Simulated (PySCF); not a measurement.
Intended: CH$_{3}$Si, doublet, geometry from GFN2-xTB, WB97X/6-31G*, TDA (PySCF).

Here is a job for PySCF.
```python
from pyscf import gto, scf, dft, tdscf

mol = gto.Mole()
mol.atom = '''
    C    -1.13003309   -0.01434988   -0.00837063
    Si    0.81254605    0.01031823    0.00601887
    H    -1.51805458   -0.63051020   -0.82150666
    H    -1.54368490    0.98770862   -0.13555297
    H    -1.53370667   -0.41555432    0.92301921
'''
mol.basis = '6-31g*'
mol.spin = 1
mol.verbose = 4
mol.build()

mf = dft.UKS(mol)
mf.xc = 'wb97x'
mf.kernel()
td = mf.TDA()
td.nstate = 5
td.kernel()
td.analyze()
```

It wrote (shortened):

```
PySCF version 2.14.0

[INPUT] verbose = 4
[INPUT] num. atoms = 5
[INPUT] num. electrons = 23
[INPUT] charge = 0
[INPUT] spin (= nelec alpha-beta = 2S) = 1
[INPUT] symmetry False subgroup None
[INPUT] Mole.unit = angstrom
[INPUT] Symbol           X                Y                Z      unit          X                Y                Z       unit  Magmom
[INPUT]  1 C     -1.130033090000  -0.014349880000  -0.008370630000 AA   -2.135453051796  -0.027117343120  -0.015818198190 Bohr   0.0
[INPUT]  2 Si     0.812546050000   0.010318230000   0.006018870000 AA    1.535489498097   0.019498628790   0.011374015879 Bohr   0.0
[INPUT]  3 H     -1.518054580000  -0.630510200000  -0.821506660000 AA   -2.868707398342  -1.191491596745  -1.552422596906 Bohr   0.0
[INPUT]  4 H     -1.543684900000   0.987708620000  -0.135552970000 AA   -2.917141683627   1.866498782672  -0.256157988671 Bohr   0.0
[INPUT]  5 H     -1.533706670000  -0.415554320000   0.923019210000 AA   -2.898285561719  -0.785283854680   1.744253514612 Bohr   0.0

nuclear repulsion = 41.2090353812069
number of shells = 20
number of NR pGTOs = 90
number of NR cGTOs = 38
basis = 6-31g*
ecp = {}

******** <class 'pyscf.dft.uks.UKS'> ********
method = UKS
initial guess = minao
damping factor = 0
level_shift factor = 0
DIIS = <class 'pyscf.scf.diis.CDIIS'>
diis_start_cycle = 1
diis_space = 8
diis_damp = 0
SCF conv_tol = 1e-09
SCF conv_tol_grad = None
SCF max_cycles = 50
direct_scf = True
direct_scf_tol = 1e-13
number electrons alpha = 12  beta = 11
XC library pyscf.dft.libxc version 7.1.2
    S. Lehtola, C. Steigemann, M. J. T. Oliveira, and M. A. L. Marques,  SoftwareX 7, 1–5 (2018)
XC functionals = wb97x
    J.-D. Chai and M. Head-Gordon,  J. Chem. Phys. 128, 084106 (2008)
radial grids:
    Treutler-Ahlrichs [JCP 102, 346 (1995); DOI:10.1063/1.469408] (M4) radial grids

becke partition: Becke, JCP 88, 2547 (1988); DOI:10.1063/1.454033
pruning grids: <function nwchem_prune>
grids dens level: 3
symmetrized grids: False
atomic radii adjust function: <function treutler_atomic_radii_adjust>
small_rho_cutoff = 0
Set gradient conv threshold to 3.16228e-05
tot grids = 62728
init E= -329.119708871288

cycle= 1 E= -329.254860371887  delta_E= -0.135  |g|= 0.151  |ddm|= 1.35
cycle= 2 E= -329.26524019566  delta_E= -0.0104  |g|= 0.0984  |ddm|= 0.245
cycle= 3 E= -329.270687413576  delta_E= -0.00545  |g|= 0.0162  |ddm|= 0.0867
cycle= 4 E= -329.271018533493  delta_E= -0.000331  |g|= 0.00296  |ddm|= 0.0411
cycle= 5 E= -329.271035816714  delta_E= -1.73e-05  |g|= 0.000789  |ddm|= 0.0102
cycle= 6 E= -329.271037097385  delta_E= -1.28e-06  |g|= 0.000216  |ddm|= 0.00278
cycle= 7 E= -329.271037214129  delta_E= -1.17e-07  |g|= 7.85e-05  |ddm|= 0.000925
cycle= 8 E= -329.271037236569  delta_E= -2.24e-08  |g|= 3.83e-05  |ddm|= 0.000393
cycle= 9 E= -329.271037245534  delta_E= -8.97e-09  |g|= 2.12e-05  |ddm|= 0.000242
cycle= 10 E= -329.271037249263  delta_E= -3.73e-09  |g|= 1.44e-05  |ddm|= 0.000137
cycle= 11 E= -329.271037251998  delta_E= -2.74e-09  |g|= 6.87e-06  |ddm|= 0.000166
cycle= 12 E= -329.271037252597  delta_E= -5.98e-10  |g|= 2.58e-06  |ddm|= 9.44e-05
Extra cycle  E= -329.271037252619  delta_E= -2.21e-11  |g|= 1.99e-06  |ddm|= 7.17e-06
converged SCF energy = -329.271037252619  <S^2> = 0.75394548  2S+1 = 2.0039416
<class 'pyscf.tdscf.uks.TDA'> does not have attributes  nstate

******** <class 'pyscf.tdscf.uks.TDA'> for <class 'pyscf.dft.uks.UKS'> ********
nstates = 3
deg_eia_thresh = 1.000e-03
wfnsym = None
conv_tol = 1e-05
eigh lindep = 1e-12
eigh level_shift = 0
eigh max_cycle = 100

Excitation energies (eV)
[2.24237264 3.46377611 3.58364099]

** Excitation energies and oscillator strengths **
Excited State   1:      2.24237 eV    552.92 nm  f=0.0005
      11a ->   13a     -0.65433
      11b ->   12b      0.73558
Excited State   2:      3.46378 eV    357.95 nm  f=0.0468
      11a ->   13a      0.74074
      11b ->   12b      0.65570
Excited State   3:      3.58364 eV    345.97 nm  f=0.0345
      11b ->   13b     -0.98659

** Transition electric dipole moments (AU) **
state          X           Y           Z        Dip. S.      Osc.
  1        -0.0023      0.0345      0.0864      0.0087      0.0005
  2        -0.0078      0.2749      0.6896      0.5512      0.0468
  3         0.0063     -0.5820      0.2320      0.3925      0.0345

** Transition velocity dipole moments (imaginary part, AU) **
state          X           Y           Z        Dip. S.      Osc.
  1        -0.0002      0.0023      0.0057      0.0000      0.0003
  2        -0.0009      0.0144      0.0362      0.0015      0.0080
  3         0.0010     -0.0623      0.0249      0.0045      0.0228

** Transition magnetic dipole moments (imaginary part, AU) **
state          X           Y           Z
  1        -0.0038      0.0657     -0.0262
  2        -0.0166      1.2188     -0.4862
  3        -0.0155      0.3344      0.8399
```

Question: Why isn't this the intended calculation, and what should change?

Answer: td.nstate is no attribute, so the default of three states ran. The run ends without an error and gives excitation energies of 2.24, 3.46, 3.58 eV, where the correct input gives 2.24, 3.46, 3.58, 4.76, 6.68 eV. Both lists lack the lowest excitation, 12a → 13a, which moves the unpaired electron between two nearly degenerate Si 3p orbitals and lies near zero. Mend: td.nstates.
```diff
 td = mf.TDA()
-td.nstate = 5
+td.nstates = 5
 td.kernel()
```
